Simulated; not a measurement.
A nudged elastic band was laid between two geometries of C2H8B2O (13 atoms, charge 0, multiplicity 1).

Method: RKS B3LYP-D4/def2-SVP.

```yaml
movable_images: 9
climbing_image: yes
spring: 5.0 eV/Å²
optimiser: quadratic models (default)
start_path: IDPP
force_threshold: 0.03 eV/Å
iteration_limit: 60
end_points: relaxed
```

Initial state:

```xyz
13
Properties=species:S:1:pos:R:3
B -1.437 0.953 0.101
C 0.022 0.490 0.108
B 0.069 -0.874 0.869
C 0.504 -0.468 -1.064
O 0.996 1.457 0.434
H -1.763 1.917 0.747
H -2.271 0.305 -0.483
H -0.809 -1.691 0.809
H 1.059 -1.085 1.531
H 1.331 0.066 -1.550
H -0.296 -0.718 -1.770
H 0.956 -1.438 -0.727
H 1.658 1.051 1.010
```

Final state:

```xyz
13
Properties=species:S:1:pos:R:3
B -1.350 0.830 0.268
C 0.100 0.456 0.044
B 0.145 -0.965 0.777
C 0.537 -0.484 -1.111
O 1.170 1.323 0.362
H -1.608 1.708 1.062
H -2.243 0.212 -0.252
H -0.754 -1.760 0.728
H 1.145 -1.184 1.406
H 1.444 -0.049 -1.548
H -0.252 -0.663 -1.849
H 0.877 -1.506 -0.763
H 0.808 2.046 0.891
```

Question: What changes between the two ends?

Answer: No bond is made or broken. The dihedral B1–C2–O5–H13 goes from 139 to 12°.

Question: What energy profile does the band end with?

Answer: The run converged. The highest image is number 4 of 0 to 10, 0.025 eV above the ends, which have the same energy within 2 meV. A vibrational analysis at the climbing image gives one clearly imaginary mode, 199i cm⁻¹: a first-order saddle point.

```csv
image,path coordinate (Å),energy (eV),dihedral B1–C2–O5–H13 (°)
0,0.00,0.000,139
1,0.16,0.003,129
2,0.33,0.012,117
3,0.49,0.021,104
4,0.66,0.025,90
5,0.83,0.023,77
6,1.00,0.018,63
7,1.18,0.011,50
8,1.35,0.005,37
9,1.52,0.002,24
10,1.70,0.001,12
```

Question: What is the geometry of the highest image?

Answer: 
```xyz
13
Properties=species:S:1:pos:R:3
B -1.411 0.926 0.166
C 0.047 0.475 0.067
B 0.165 -0.917 0.790
C 0.474 -0.472 -1.108
O 1.088 1.412 0.320
H -1.697 1.880 0.848
H -2.288 0.277 -0.352
H -0.727 -1.722 0.796
H 1.185 -1.123 1.400
H 1.324 0.018 -1.600
H -0.343 -0.706 -1.799
H 0.901 -1.462 -0.771
H 1.303 1.379 1.260
```

Question: What are the harmonic wavenumbers there?

Answer: 199i, 162, 231, 306, 344, 395, 415, 452, 675, 710, 776, 812, 853, 945, 973, 1019, 1046, 1133, 1182, 1210, 1271, 1308, 1370, 1412, 1473, 2562, 2574, 2652, 2681, 2801, 3106, 3202, 3842 cm⁻¹.

The run took 2.4 min on 2 threads of Arm Neoverse V2, with other jobs on the host, peak memory 0.24 GiB.
